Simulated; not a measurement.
## One molecule, several partners

Cl⁻ beside different partners, each pair relaxed from a docking trial to one local arrangement, named by its closest contact against the van der Waals radii; a more strongly bound one may exist. Pairs that react, share a proton or have a doubtful reference are left out. Counterpoise interaction energies from the frozen fragments; negative means bound. Gas-phase electronic energies, without zero-point energy, by CCSD(T) at an estimated basis limit (MP2 extrapolated from triple and quadruple zeta, plus CCSD(T) − MP2 in triple zeta); the program, def2-TZVPPD and QZVPPD, frozen cores, on PBE0-D4/def2-TZVP (TZVPD for anions) structures. Extrapolation: Hartree–Fock as exp(−7.88 √X), correlation as X^−2.97.

```tsv
partner	closest contact, atom of Cl⁻ first (Å)	Hartree–Fock limit (kJ/mol)	interaction energy (kJ/mol)
C₂H₆O (SMILES CCO)	Cl···H 2.08	-54.9	?
N₂	Cl···N 3.61	-3.2	-8.6
CH₅N (SMILES CN)	Cl···H 2.30	-28.0	-42.8
C₃H₆ (SMILES C1CC1)	Cl···H 2.91	-14.0	-30.3
CH₃NO (SMILES NC=O)	Cl···H 2.05	-84.2	-99.8
CHF₃ (SMILES FC(F)F)	Cl···H 2.21	-60.2	-69.3
```

What is the interaction energy with C₂H₆O (SMILES CCO)? (To be estimated.)

By the calculation: -77.0 kJ/mol. It counts from the two fragments frozen as in the pair.

T1 diagnostic: at most 0.017.

For scale, one of the runs: CCSD(T)/def2-TZVPPD, 267 basis functions, launched by `dft run in.yaml --threads 4 --pin off --events-out ev --progress --plain --max-ram 9574MiB`. Hardware: 4 CPU threads of an AMD EPYC 9R45, shared host. Wall time 40 s; peak host memory 6.8 GiB.
